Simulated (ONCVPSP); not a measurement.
Plane-wave convergence, ONCV potential for actinium (Ac)

actinium (Ac), optimised norm-conserving Vanderbilt (ONCV), made with ONCVPSP 4.0.1 (PBEsol, scalar-relativistic). Core [Xe] 4f14 5d10, reference 6s2 6p6 6d1 7s2. Waves: 6s+7s: rc 2.55 bohr, ncon 4, nbas 8, qcut 5 1/bohr, 2 projectors; 6p: rc 3.00 bohr, ncon 4, nbas 7, qcut 5.1 1/bohr, 3 projectors, debl 2.9 Ha; 6d: rc 4.00 bohr, ncon 5, nbas 10, qcut 3.3 1/bohr, 2 projectors, debl 1.1 Ha; f scattering state at 0.38 Ha: rc 3.85 bohr, ncon 4, nbas 7, qcut 2.5 1/bohr, 1 projector. Local part: polynomial inside 1.95 bohr (lpopt 5, dvloc0 0 Ha). Core correction: none.

In the f channel the program set the typed energies aside and used 0.000 Ha.

Q: For each optimised wave give the share of its norm inside rc, the residual kinetic energy above qcut (Ha) and the cutoffs (Ha) for errors of 10, 1, 0.1 and 0.01 mHa per electron.

A:

```tsv
wave	norm inside rc	residual KE	10 mHa	1 mHa	0.1 mHa	0.01 mHa
6s	0.955	1.3e-06	6.3	8.4	10.1	11.3
7s	0.080	2.0e-06	5.0	8.0	9.9	11.4
6p	0.926	5.9e-08	2.9	5.1	8.3	10.0
p projector 2	0.191	1.3e-05	5.9	9.4	11.5	14.7
p projector 3	0.136	2.8e-04	9.8	11.6	22.2	29.7
6d	0.686	5.0e-06	2.6	3.6	4.6	5.6
d projector 2	0.367	1.8e-04	3.5	4.8	5.8	9.4
f projector 1	0.889	2.0e-01	11.8	14.4	41.4	not reached
```

The occupied waves need 8.4 Ha and 10 Ha for 1 and 0.1 mHa. Note: no bound ghost flagged; GHOST(+) flagged for f at 49.4 eV, s at 60.4 eV, p at 208.1 eV. 1 of 4 tests not solved or not reliable.

Cost: the ONCVPSP run behind this took 7.7 s of wall time on one thread (processor not recorded).
